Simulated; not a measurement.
Species: Bk69+. Configuration: [Ar] 3d10 (the NIST ground configuration).

All-electron calculation, scalar-relativistic Kohn-Sham, PBE, spin-unpolarised, spherical densities, point nucleus. Program: a radial shooting solver on a logarithmic mesh with Libxc functionals.

Energy parts (hartree):
| part | energy |
|---|---|
| total | -27614.0089 |
| kinetic | 34135.5733 |
| electron-nucleus | -65300.1057 |
| Hartree | 3890.3083 |
| exchange-correlation | -339.7849 |

Orbitals (lengths in bohr, moments of r in powers of bohr):
| orbital | occ. | eigenvalue (hartree) | <r^4> | <r^2> | <1/r> |
|---|---|---|---|---|---|
| 1s | 2 | -5036.843 | 1.458e-07 | 0.0002236 | 136.2 |
| 2s | 2 | -1096.773 | 0.00001924 | 0.003304 | 32.17 |
| 2p | 6 | -923.3653 | 0.00001853 | 0.003046 | 25.93 |
| 3s | 2 | -397.3332 | 0.0006240 | 0.02045 | 12.03 |
| 3p | 6 | -349.0656 | 0.0007507 | 0.02209 | 10.31 |
| 3d | 10 | -312.9783 | 0.0005560 | 0.01815 | 9.502 |

The highest occupied level is 3d at -8516.6 eV. The density falls to 0.001 e/bohr^3 at r = 0.48 bohr. Summed over all electrons, <r^2> = 0.3802 bohr^2, which gives a Langevin (diamagnetic) susceptibility term of -0.301 x 10^-6 cm^3/mol. For comparison, the ionisation energy in NIST's Atomic Spectra Database is 8500 eV (theoretical). In exact Kohn-Sham theory the highest level is minus the ionisation energy, but local and semilocal functionals leave it too shallow, through self-interaction and a potential that decays too fast; potentials with the right tail come closer.

Beside tabulated values, note that scalar-relativistic runs lack spin-orbit coupling.

Run time: the run behind this took 0.08 s on one thread (processor not recorded).
